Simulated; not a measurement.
CH4CrO3⁺, that is Cr(CH)(OH)3 with one electron fewer. Charge 1, multiplicity 2. Geometry PBE-D4/def2-SVP, that of the neutral singlet; atoms count from 1.

```
atom   x (Å)   y (Å)   z (Å)
 Cr1   0.030   0.182   0.072
  C2  -0.459  -1.261  -0.433
  H3  -0.833  -2.246  -0.767
  O4  -1.457   0.862   0.759
  H5  -1.202   1.757   1.084
  O6   0.614   1.072  -1.326
  H7   0.516   0.675  -2.211
  O8   1.292  -0.066   1.269
  H9   1.499  -0.975   1.553
```

(1) Estimate the Mulliken populations from the PBE0/def2-TZVP orbitals of the program.

(2) Where does the spin sit?

(3) And the Mayer bond orders between bonded heavy atoms (over 0.3)?

Answers

(1) 
| atom | charge (e) | spin (α − β) | d electrons |
| --- | --- | --- | --- |
| Cr1 | 1.36 | 0.30 | 4.20 |
| C2 | -0.25 | 0.58 | – |
| H3 | 0.27 | -0.01 | – |
| O4 | -0.48 | 0.16 | – |
| H5 | 0.38 | 0.01 | – |
| O6 | -0.52 | -0.03 | – |
| H7 | 0.38 | 0.00 | – |
| O8 | -0.52 | -0.03 | – |
| H9 | 0.38 | 0.00 | – |
Mulliken values and Mayer orders depend strongly on the basis.

(2) Summed by element: Cr 0.30, C 0.58, H 0.01, O 0.11, of 1 unpaired in all. Largest on single atoms: C2 0.58, Cr1 0.30, O4 0.16.

(3) Cr1–C2 2.01 (1.60 Å); Cr1–O4 1.21 (1.77 Å); Cr1–O6 1.15 (1.76 Å); Cr1–O8 1.15 (1.76 Å).
